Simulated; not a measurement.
Reactions of `C[O][W](=[O])(=[O])[F]`.

Program: an electronic-structure code. Geometries: PBE0-D4/def2-TZVP. ΔE: electronic, gas phase. CBS: MP2 limit from def2 TZ/QZ plus the TZ coupled-cluster correction, frozen cores. This one scheme is used for every species. Triplets are unrestricted, without spin–orbit coupling. Elements past krypton have def2 core potentials. For W outer-core shells are correlated without core-valence functions, which leaves a few kJ/mol of doubt a bond. Each species was taken in one conformer, which may not be the lowest.

Order these by ΔE at CCSD(T)/CBS, lowest first. (An estimate is asked.)
A. `C[O][W](=[O])(=[O])[F]` + `N[Si](N)(F)F` → `CN[Si](N)(F)F` + `[O]=[W](=[O])([OH])[F]`
B. `C[O][W](=[O])(=[O])[F]` + `CO[Si](O)(F)F` → `C[O][W](=[O])(=[O])[O]C` + `O[Si](F)(F)F`
C. `C[O][W](=[O])(=[O])[F]` + dimethylamine → `C[O][W](=[O])(=[O])[N](C)C` + H–F
D. `C[O][W](=[O])(=[O])[F]` → `[CH2]` (triplet) + `[O]=[W](=[O])([OH])[F]`
E. `C[O][W](=[O])(=[O])[F]` + CH₃OH → `C[O][W](=[O])(=[O])[O]C` + H–F

B (-0.22 eV), A (-0.02 eV), E (+0.11 eV), C (+0.28 eV), D (+4.06 eV).

Largest T1 diagnostic: 0.023, for `[O]=[W](=[O])([OH])[F]`.

Wall times of runs on species here: PBE0-D4/def2-TZVP vibrational analysis (10 runs), 1.2 s to 6.4 min each. They ran on 2 to 4 threads of various AMD EPYC and Arm Neoverse processors (where recorded), plus one NVIDIA H100 GPU for one of the runs. Some shared hosts and GPUs; development build.
